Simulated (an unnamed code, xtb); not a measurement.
GFN2-xTB against PBE0-D3(BJ) for ZrBr4, multiplicity 1. Each level is taken at its own relaxed geometries (xtb for GFN2-xTB; the unnamed code for the rest; where no basis is named, def2-TZVP with def2 ECPs; DFT functionals carry a dispersion term only where D3 is named).

The structure compared is the lowest at PBE0-D3(BJ) among those that both levels reach and that pass the checks made (modes over 15 cm⁻¹, clear bonding, no singlet with degenerate open orbitals and, where defined, T1 under 0.022 for singlets or 0.03 for open shells and <S²> within 0.1 of the pure value). Its geometry at PBE0-D3(BJ):

```xyz
5

Zr     0.0000     0.0000     0.0000
Br    -0.7119    -1.2330     2.0143
Br    -0.7119    -1.2330    -2.0143
Br     2.4563     0.2258     0.0000
Br    -1.0325     2.2402     0.0000
```
Charge 0, spin multiplicity 1.

| quantity | GFN2-xTB | PBE0-D3(BJ) | GFN2-xTB − PBE0-D3(BJ) |
|---|---|---|---|
| mean Br–Zr bond (Å) | 2.485 | 2.467 | +0.018 |
| highest mode (cm⁻¹) | 317 | 321 | -4 |
| harmonic zero-point energy (kcal/mol) | 2.01 | 2.19 | -0.17 |

The ab initio and DFT runs are restricted. Only some starts were tried; other isomers or loose complexes may lie lower. Modes are matched by rank, not by symmetry. 

PBE0-D3(BJ) is itself an approximate functional, so these are differences between two approximations. Differences are taken before rounding.
Like structures have the same bonds, angles within 12° and torsions within 30°; open shells and d-metal species must also agree within 0.045 Å and 12 % in the top mode, and such a diatomic may not be both longer by over 0.015 Å and stiffer by over 3 % at one level, to screen out the grossest mismatches of electronic state.
Bonds are judged by distance (1.2 times the sum of covalent radii, 1.32 for bridging hydrogen, 1.5 where pieces are held stiffly; atoms across a flat four-ring of two O, N, S or halogen bridges, and doubly bridged s-block atoms, are not joined).
